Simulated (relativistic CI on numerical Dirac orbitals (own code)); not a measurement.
## One change at a time: Cm7+

Base calculation: Dirac-Coulomb-Breit CI, separate exchange-only KLI orbitals for each configuration, model QED, unscaled Slater integrals.

Configuration list (outside the closed core [Xe] 4f14 5d10): 5f⁵6s²6p⁴, 5f³6s²6p⁵7s, 5f⁴6s6p⁶. The list is cut by size and lacks configurations that can hold low levels.

Variants: (1) Breit term removed. Shifts of the energy above 5f⁵6s²6p⁴ ⁸G°1/2, in cm⁻¹, for the lowest level and the first level of each name with at least 55 % of one term (blank where a level changes its place among those of its configuration and J or its character, or is not in the variant):

| Level | Base | Δ(1) |
| --- | --- | --- |
| 5f⁵6s²6p⁴ ⁸G°1/2 | 0.0 | 0.0 |
| 5f⁵6s²6p⁴ ⁸G°3/2 | 1610.1 | +46.3 |
| 5f⁵6s²6p⁴ ⁸G°5/2 | 3821.5 | +95.4 |
| 5f⁵6s²6p⁴ ⁸I°17/2 | 21376.9 | +816.8 |
| 5f⁵6s²6p⁴ ⁸I°19/2 | 22832.2 | +914.3 |

At this charge configurations can still be misplaced by up to about 7 % of their energy. Terms inside the open d or f shell come out 10 to 20 % too wide with unscaled integrals. Levels and lines within the n = 5 or 6 shells can be off by up to 10 % or somewhat more, and those that change n by about 2 %, since core polarisation is missing.

LS names give the leading component of a level, which can be under half, so a name can repeat, a term be missing and a line seem to break the LS rules.

Cost: of two timed runs behind this, the shorter needed 4.4 s of wall time and the longer 4.6 s, on one thread (processor not recorded).
